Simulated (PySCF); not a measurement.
PySCF was given this input:
```python
from pyscf import gto, scf, dft
from pyscf.prop import polarizability

mol = gto.Mole()
mol.atom = '''
    Si    2.271478   -0.403428    0.078667
    Si   -0.017524    0.003112   -0.000607
    Cl   -0.964624   -1.153414   -1.380321
    Cl   -0.447686    1.932852   -0.479384
    Cl   -0.933601   -0.362790    1.778461
    H     2.531236   -1.801280    0.425990
    H     2.908260    0.449660    1.083080
    H     2.885634   -0.126974   -1.220749
'''
mol.basis = '6-31g'
mol.charge = 0
mol.spin = 0
mol.verbose = 4
mol.build()

mf = dft.RKS(mol)
mf.xc = 'camb3lyp'
mf.kernel()
alpha = mf.Polarizability().polarizability()[2, 2]
print('alpha_zz =', alpha)
```

**Question.** What does this run give for the dipole moment, Mulliken (on the basis functions themselves) charges in atom order, HOMO energy, total energy, nuclear repulsion energy?

**Answer.** 
The dipole moment is 3.26 D, the Mulliken (on the basis functions themselves) charges in atom order is Si1 0.41, Si2 0.33, Cl3 -0.18, Cl4 -0.18, Cl5 -0.18, H6 -0.07, H7 -0.07, H8 -0.07 and the HOMO energy is -10.35 eV. The total energy is -1961.3266 Eh. The nuclear repulsion energy comes out as 517.3461 Eh.
